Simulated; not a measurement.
Values are calculated unless marked as measured or tabulated.
All-electron atom: At I in [Xe] 4f14 5d9.75 6s2 6p5 7s0.25 (fractional occupations, a model configuration). Level of theory: scalar-relativistic Kohn-Sham, PBEsol, spin-polarised, spherical densities, finite nucleus; open shells are filled with parallel spins first (spin-orbit coupling, left out, can overturn this in heavy ions); Fermi nuclear charge, rms radius 5.5391 fm (a radial shooting solver on a logarithmic mesh with Libxc functionals).

Normalised radial functions P(r) = r R(r), r in bohr:

r,6s up
0.001622,0.0585
0.002251,0.0708
0.00315,0.0834
0.004409,0.0937
0.006169,0.0978
0.008633,0.0895
0.01208,0.0614
0.0169,0.0084
0.02365,-0.0647
0.03284,-0.1309
0.04595,-0.1435
0.0643,-0.0506
0.08998,0.1218
0.1259,0.2100
0.1762,0.0381
0.2465,-0.2532
0.345,-0.2100
0.4789,0.2229
0.6702,0.4379
0.9378,-0.0195
1.312,-0.6661
1.836,-0.8371
2.57,-0.5435
3.596,-0.2019
5.032,-0.0402
6.985,-0.0040
9.775,-0.0001
13.68,0.0000
19.14,0.0000

6s up: eigenvalue -21.126 eV, 5 radial nodes at r = 0.0176, 0.0715, 0.184, 0.411, 0.929 bohr, <r> = 1.93 bohr, 90 % of the charge inside 2.80 bohr.

Run time: the run behind this took 0.35 s of wall time on one thread (processor not recorded).
